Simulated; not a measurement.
Results of a calculation; reference values are marked as such.
All-electron atom: the chlorine ion Cl15+ in [He] (the NIST ground configuration).

Level of theory: non-relativistic Kohn-Sham, PBE, spin-polarised, spherical densities, point nucleus (a radial shooting solver on a logarithmic mesh with Libxc functionals).

Energy parts (Ry):
part                       energy
total                  -556.65124
kinetic                 556.55480
electron-nucleus      -1134.30423
Hartree                  41.56069
exchange-correlation    -20.46250

Orbitals (lengths in bohr, moments of r in powers of bohr; r(max) is where P^2 peaks; r(90%) holds 90 % of the orbital's charge):
| orbital | occ. | eigenvalue (Ry) | r(max) | r(90%) | <r> | <r^4> |
|---|---|---|---|---|---|---|
| 1s | 2 | -260.3607 | 0.05966 | 0.161 | 0.09039 | 0.0003030 |

The highest occupied level is 1s at -3542.4 eV. The electron density at the nucleus is 3014 e/bohr^3. Virial ratio -V/T = 2.00017. Summed over all electrons, <r^2> = 0.02188 bohr^2, which gives a Langevin (diamagnetic) susceptibility term of -0.0173 x 10^-6 cm^3/mol.

Cost: the run behind this took 0.05 s (wall time) on one thread (processor not recorded).
